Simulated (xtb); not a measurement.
cyanoethylene (C3H3N), singlet, at a GFN2-xTB geometry; GFN2-xTB with ALPB(water) in xtb.

A correct input:

xtb was given this input:
```
$ xtb mol.xyz --gfn 2 --chrg 0 --uhf 0 --alpb water --json

# file mol.xyz
7

C     -0.18079014    -1.61580414     0.00036893
C      0.56661727    -0.51823197    -0.00249564
C      0.00984574     0.77832356     0.00014554
H     -1.25731398    -1.56538366     0.00488629
H      0.26122400    -2.59764951    -0.00171648
H      1.64864793    -0.55402136    -0.00703253
N     -0.43237074     1.83590426     0.00224997
```

It converges to -10.80014 Eh.

Edit:
```diff
-$ xtb mol.xyz --gfn 2 --chrg 0 --uhf 0 --alpb water --json
+$ xtb mol.xyz --gfn 2 --chrg 0 --uhf 1 --alpb water --json
```

Question: Predict the outcome of the edited job.

Answer: --uhf was given the multiplicity, not the number of unpaired electrons. The program accepts it and gives the same energy as the correct input, -10.80014 Eh, so here the slip does no harm.

Edit:
```diff
-$ xtb mol.xyz --gfn 2 --chrg 0 --uhf 0 --alpb water --json
+$ xtb mol.xyz --gfn 2 --chrg 0 --uhf 0 --alpb water --optimise --json
```

Question: What does the program do after this edit?

Answer: An option is misspelt. The program ignores the option; the run is otherwise unchanged.

Edit:
```diff
 # file mol.xyz
-7
+8
+H    -1.25731398   -1.56538366    0.00488629
```

Question: Predict the outcome of the edited job.

Answer: The line of atom 4 was pasted twice. The program stops before any SCF cycle: `-1- Found *very* short distance of  0.000E+00 for H4-H5`.

Edit:
```diff
 # file mol.xyz
-7
+6
-H      0.26122400    -2.59764951    -0.00171648
```

Question: What happens when this is run?

Answer: The line of atom 5 (H) was lost. The run ends without an error, but with the wrong result: -10.18679 Eh against -10.80014 Eh for the correct input (384.9 kcal/mol). Signs: gap 2.40 eV in place of 4.15 eV; gradient norm 0.047 Eh/bohr in place of 0.011 Eh/bohr.
